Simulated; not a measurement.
CH$_{8}$AlBSi (`[BH2][AlH][CH2][SiH3]`), 12 atoms. Charge 0, multiplicity 1. All runs use 2 threads of an Arm Neoverse V2 on a shared host. Correlated methods freeze the cores.

Question: Give the basis size and wall time and peak host memory of each of these runs. RKS PBE0-D4/def2-TZVP frequencies; RHF-CCSD(T)/def2-SVP energy; RHF-MP2/def2-QZVPP energy; RKS CAM-B3LYP-D4/def2-TZVPP energy; direct RPA on PBE orbitals/def2-TZVPP energy; RKS PBE0-D4/def2-QZVPP energy; RKS PBE0-D4/def2-TZVP relaxation (5 steps); RKS ωB97M-V/def2-QZVPP energy; RKS r2SCANh-D4/def2-TZVPP energy; RHF-CCSD(T)/def2-TZVPP energy; RKS PBE0-D4/def2-SVP energy; RKS ωB97M-V/def2-SVP energy. (Estimate.)

Answer: The calculation gave: Other jobs shared the machine, so times are rough.

```tsv
level	job	functions	wall time	peak host memory (GiB)
RKS PBE0-D4/def2-SVP	energy	104	1.6 s	0.45
RHF-CCSD(T)/def2-SVP	energy	104	3.8 s	0.45
RKS CAM-B3LYP-D4/def2-TZVPP	energy	258	5.5 s	0.68
RKS ωB97M-V/def2-SVP	energy	104	6 s	0.45
direct RPA on PBE orbitals/def2-TZVPP	energy	258	7.5 s	0.6
RKS r2SCANh-D4/def2-TZVPP	energy	258	7.5 s	0.62
RKS PBE0-D4/def2-QZVPP	energy	494	14 s	1.6
RKS PBE0-D4/def2-TZVP	relaxation (5 steps)	184	26 s	0.45
RHF-MP2/def2-QZVPP	energy	494	33 s	3
RKS ωB97M-V/def2-QZVPP	energy	494	35 s	2
RKS PBE0-D4/def2-TZVP	frequencies	184	3.5 min	0.45
RHF-CCSD(T)/def2-TZVPP	energy	258	9.5 min	2.2
```
